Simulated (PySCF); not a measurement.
# Deuteron quadrupole couplings in `C[Si@]1([SiH3])CCC[SiH2]1`

Species: C4H14Si3.
Z-matrix (Å and degrees, GFN2-xTB geometry), rows numbered from 1:
```
C 
Si  1  1.9158
Si  2  2.3319  1  109.40
C   2  1.9322  1  108.39  3  -120.10
C   4  1.5275  2  108.42  1  -146.67
C   5  1.5287  4  111.32  2    54.94
Si  6  1.9131  5  109.39  4   -52.18
H   1  1.0860  2  112.18  3   177.11
H   1  1.0864  2  111.26  3    56.52
H   1  1.0857  2  110.58  3   -62.79
H   3  1.4659  2  111.50  1    67.11
H   3  1.4660  2  112.08  1  -173.65
H   3  1.4675  2  114.18  1   -53.09
H   4  1.0924  2  110.59  1   -27.32
H   4  1.0910  2  112.75  1    91.96
H   5  1.0946  4  109.07  2   -65.65
H   5  1.0951  4  110.15  2   177.04
H   6  1.0918  5  108.79  4    67.91
H   6  1.0898  5  109.69  4  -175.89
H   7  1.4693  2  122.45  1    -0.79
H   7  1.4704  2  115.30  1  -132.38
```

Level: PBE0/pcSseg-1 (PySCF, non-relativistic); Q(2H) = 0.00286 b; rigid geometry, the same for H and D, with no vibrational averaging.

**Question.** Rank these positions by the coupling χzz of a deuteron there, largest first.
A. H12 (Si–H hydrogen)
B. H16 (methylene hydrogen)
C. H10 (methyl hydrogen)
D. H14 (methylene hydrogen)

**Answer.** C (219 kHz), D (209 kHz), B (201 kHz), A (110 kHz).

**Question.** Give the electric field gradient Vzz (the principal value of largest size), its asymmetry and the 2H coupling at each hydrogen.

**Answer.** 
```
atom  bonded to  bond length (Å)  Vzz (au)     η  χzz (kHz)
  H8         C1            1.086    0.3258  0.01        219
  H9         C1            1.086    0.3244  0.01        218
 H10         C1            1.086    0.3255  0.01        219
 H11        Si3            1.466    0.1639  0.00        110
 H12        Si3            1.466    0.1641  0.00        110
 H13        Si3            1.468    0.1628  0.01        109
 H14         C4            1.092    0.3115  0.03        209
 H15         C4            1.091    0.3150  0.02        212
 H16         C5            1.095    0.2989  0.00        201
 H17         C5            1.095    0.3007  0.01        202
 H18         C6            1.092    0.3119  0.03        210
 H19         C6            1.090    0.3169  0.03        213
 H20        Si7            1.469    0.1621  0.01        109
 H21        Si7            1.470    0.1611  0.02        108
```

**Question.** Average by the element that carries the hydrogen.

**Answer.** on C: 211 kHz over 9 positions, mean bond length 1.090 Å; on Si: 109 kHz over 5 positions, mean bond length 1.468 Å.

**Question.** How does χzz go with the bond length over the 9 C–H bonds?

**Answer.** A straight-line fit has a slope of -18.3 kHz for each 0.01 Å, with a correlation coefficient of -0.98, over lengths from 1.086 to 1.095 Å. The longer bonds have the smaller couplings here.

**Question.** A static deuteron (I = 1) shows a doublet split by (3/2)χ, (3/4)χ(1 + η) and (3/4)χ(1 − η) with the field along z, y and x of the gradient. What are these for H12?

**Answer.** With |χ| = 110.2 kHz and η = 0.005: 165, 83 and 82 kHz, to first order and without motion.

One conformer (not necessarily the lowest) at the GFN2-xTB geometry, without solvent, vibrations or thermal averaging. GFN2-xTB bond lengths can be off by several hundredths of an ångström, more for odd bonds, and the gradients follow them. These gradients aren't converged with respect to the basis.

Timing: the PBE0/pcSseg-1 NMR shielding run behind this (21 atoms in its input) took 71 s (wall time) on one thread of Arm Neoverse N1, with a peak memory of 0.87 GiB. The host was shared with other jobs.
